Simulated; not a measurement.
Exchange energies: the exact (Fock) value of the Kohn-Sham orbitals and density-functional approximations, in hartree. Species: Be2+ [He]; H 1s1; Mg [Ne] 3s2; Hg [Hg]; Sb36+ [Ne] 3s2 3p3. Calculated with a radial shooting solver on a logarithmic mesh with Libxc functionals: non-relativistic Kohn-Sham, exchange-only B88, spin-polarised, spherical densities, point nucleus. Every spin shell is full or empty, so the densities are truly spherical. Functionals are evaluated on that one density, not self-consistently.

\begin{tabular}{lrrrrr}
functional & Be2+ & H & Mg & Hg & Sb36+ \\ \hline
exact & -2.26616 & -0.307263 & -15.9426 & -345.000 & -98.3887 \\
LDA & -1.9489 & -0.26421 & -14.586 & -331.99 & -91.505 \\
B88 & -2.2572 & -0.30592 & -15.972 & -345.32 & -98.477 \\
PBEsol & -2.1315 & -0.28892 & -15.374 & -338.90 & -95.365 \\
RPBE & -2.2690 & -0.30755 & -15.995 & -344.33 & -98.376 \\
PW91 & -2.2373 & -0.30324 & -15.952 & -345.26 & -98.343 \\
PW86 & -2.2717 & -0.30784 & -16.078 & -343.76 & -98.689 \\
WC & -2.1846 & -0.29609 & -15.690 & -342.96 & -97.103 \\
SOGGA & -2.1265 & -0.28825 & -15.366 & -338.88 & -95.325 \\
SCAN & -2.2721 & -0.30801 & -16.001 & -345.26 & -98.618 \\
r2SCAN & -2.2721 & -0.30801 & -15.967 & -344.46 & -98.301 \\
MS2 & -2.2742 & -0.30827 & -16.002 & -342.79 & -98.261 \\
TASK & -2.2721 & -0.30801 & -15.479 & -338.77 & -95.552 \\
\end{tabular}

Timing: 5 timed runs behind this needed 0.06 to 0.33 s of wall time each (median 0.11 s), on one thread (processor not recorded).
